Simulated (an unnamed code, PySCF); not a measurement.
(1S)-1-cyclopropylethanol (C5H10O), SMILES C1C([C@H](C)O)C1. Atoms are numbered in the order given.

```xyz
16

C      1.4592    -0.2561     0.9113
C      0.5969    -0.7052    -0.2583
O      1.2189    -0.4065    -1.4900
C     -0.8209    -0.1716    -0.2632
C     -1.5943     0.1733     0.9711
C     -1.1305     1.2668     0.0541
H      2.4699    -0.6695     0.7887
H      1.0618    -0.5996     1.8778
H      1.5524     0.8417     0.9477
H      0.5366    -1.8070    -0.2326
H      1.1332     0.5449    -1.6217
H     -1.4043    -0.5980    -1.0862
H     -2.6590    -0.0722     0.9949
H     -1.0958     0.0833     1.9396
H     -0.3229     1.9127     0.4116
H     -1.8705     1.7829    -0.5629
```
Charge 0, spin multiplicity 1.

Geometry: PBE0-D3(BJ)/def2-SVP. One conformer was computed; it need not be the lowest.

Two levels are set side by side: PBE-D3(BJ)/def2-SVP (unnamed code) and PBE0-D3(BJ)/def2-SVP (unnamed code). Each level has its own optimised geometry; the coordinates shown are those of the second. Frequencies come from the Hessian of PySCF at each geometry. Differences are taken from unrounded values.

| quantity | PBE0-D3(BJ) |
|---|---|
| mean bond length (Å) | 1.237 |
| bond C1–C2 (Å) | 1.521 |
| bond C2–O3 (Å) | 1.412 |
| bond C2–C4 (Å) | 1.515 |
| bond C4–C5 (Å) | 1.497 |
| bond C4–C6 (Å) | 1.505 |
| bond C5–C6 (Å) | 1.501 |
| bond C1–H7 (Å) | 1.099 |
| bond C1–H8 (Å) | 1.100 |
| bond C1–H9 (Å) | 1.102 |
| bond C2–H10 (Å) | 1.104 |
| bond O3–H11 (Å) | 0.964 |
| bond C4–H12 (Å) | 1.095 |
| bond C5–H13 (Å) | 1.093 |
| bond C5–H14 (Å) | 1.093 |
| bond C6–H15 (Å) | 1.094 |
| bond C6–H16 (Å) | 1.093 |
| highest harmonic wavenumber (cm⁻¹) | 3857 |
| mean harmonic wavenumber (cm⁻¹) | 1499 |
| zero-point energy (kcal/mol) | 90.02 |

Task: What does PBE-D3(BJ) give, and how far is it from PBE0-D3(BJ)? (The exact figures need the calculation; the answer reports its results.)

Result: 
| quantity | PBE-D3(BJ) | PBE-D3(BJ) minus PBE0-D3(BJ) |
|---|---|---|
| mean bond length (Å) | 1.246 | 0.010 |
| bond C1–C2 (Å) | 1.531 | 0.010 |
| bond C2–O3 (Å) | 1.428 | 0.016 |
| bond C2–C4 (Å) | 1.524 | 0.009 |
| bond C4–C5 (Å) | 1.509 | 0.012 |
| bond C4–C6 (Å) | 1.517 | 0.012 |
| bond C5–C6 (Å) | 1.512 | 0.011 |
| bond C1–H7 (Å) | 1.107 | 0.008 |
| bond C1–H8 (Å) | 1.109 | 0.009 |
| bond C1–H9 (Å) | 1.111 | 0.008 |
| bond C2–H10 (Å) | 1.113 | 0.009 |
| bond O3–H11 (Å) | 0.977 | 0.012 |
| bond C4–H12 (Å) | 1.103 | 0.008 |
| bond C5–H13 (Å) | 1.101 | 0.008 |
| bond C5–H14 (Å) | 1.101 | 0.008 |
| bond C6–H15 (Å) | 1.102 | 0.008 |
| bond C6–H16 (Å) | 1.101 | 0.008 |
| highest harmonic wavenumber (cm⁻¹) | 3674 | -184 |
| mean harmonic wavenumber (cm⁻¹) | 1448 | -52 |
| zero-point energy (kcal/mol) | 86.91 | -3.11 |

GGA bonds tend to be longer and softer than those of functionals with exact exchange. Differences between two approximate levels are no errors against the true value.
